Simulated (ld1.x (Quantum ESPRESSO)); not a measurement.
# Scattering properties, PAW potential for thorium (Th)

- Element: Th (Z = 90)
- Generator: ld1.x (Quantum ESPRESSO) 7.5
- Type: PAW
- Functional: PBE
- Relativity: scalar-relativistic
- Frozen core: [Xe] 4f14 5d10 6s2
- Valence charge: 10
- Reference configuration: 5f0 6p6 6d1 7s0 7p0 (charge +3)
- Partial waves: 7s (bound, empty): rcut 2.05, rcutus 2.65 bohr; 7s channel at 0.05 Ry: rcut 2.05, rcutus 2.65 bohr; 6p (bound): rcut 2.75, rcutus 3.15 bohr; 7p (bound, empty): rcut 2.75, rcutus 3.15 bohr; 6d (bound): rcut 2.40, rcutus 2.95 bohr; 6d channel at 2.05 Ry: rcut 2.40, rcutus 2.95 bohr; 5f (bound, empty): rcut 1.50, rcutus 1.90 bohr; 5f channel at -0.75 Ry: rcut 1.50, rcutus 1.90 bohr
- Local potential: all-electron potential smoothed inside 1.50 bohr (lloc = -1)
- Core correction: Bessel-smoothed model core, default radius (core density twice the valence density)
- Augmentation charge: BESSEL, radius 1.20 bohr

The phase is arctan(r·u′/u) with u = r·R(r), unwrapped; energies in Ry, scanned from -5 to 5 Ry. A pole is an energy at which the radial function vanishes at the test radius. The pseudo phase is shifted by a multiple of π to meet the all-electron one at the reference energy, and phase errors are pseudo minus all-electron; the curves can meet again beyond the range given. Levels narrower than the energy grid can be missing from the lists of poles.

```
channel  radius (bohr)  reference energy (Ry)  poles, all-electron      poles, pseudo  unbroken range about the reference energy with phases within 0.05 rad  phase error 1 Ry above the reference energy (rad)
      s           3.38                  -1.61         -4.99, -0.01       -2.60, -0.01                                                            -2.4 to 1.9                                             +0.001
      p           3.38                  -1.19          -3.22, 1.41              -3.21                                                           -3.4 to -1.0                                             +0.642
      d           3.38                  -1.68          -1.16, 3.60  -1.16, 3.23, 4.51                                                              below 0.7                                             -0.004
      f           3.38                  -1.90          -1.84, 1.47        -1.84, 1.47                                                              below 3.8                                             +0.000
```

The ghost test of this file was not conclusive. Its overlap operator is not positive definite in a basis up to 400 Ry (lowest eigenvalue s -0.05, p -0.28), so the file is unfit for use: the generalised eigenproblem breaks down once the basis is large enough, and its test numbers describe a broken file.

Phases in the f channel:

| E (Ry) | all-electron | pseudo |
| --- | --- | --- |
| -5.00 | 1.421 | 1.421 |
| -4.48 | 1.410 | 1.410 |
| -3.96 | 1.395 | 1.395 |
| -3.44 | 1.376 | 1.376 |
| -2.92 | 1.346 | 1.346 |
| -2.40 | 1.283 | 1.283 |
| -1.88 | -1.428 | -1.427 |
| -1.36 | -1.857 | -1.857 |
| -0.84 | -2.056 | -2.056 |
| -0.32 | -2.812 | -2.813 |
| 0.20 | -4.231 | -4.231 |
| 0.72 | -4.558 | -4.558 |
| 1.24 | -4.677 | -4.677 |
| 1.76 | -4.751 | -4.751 |
| 2.28 | -4.819 | -4.819 |
| 2.80 | -4.912 | -4.911 |
| 3.32 | -5.130 | -5.124 |
| 3.84 | -6.343 | -6.290 |
| 4.36 | -7.479 | -7.466 |
| 4.88 | -7.680 | -7.675 |

Time and hardware: the calculation behind this took 2.4 s of wall time on one thread (processor not recorded).
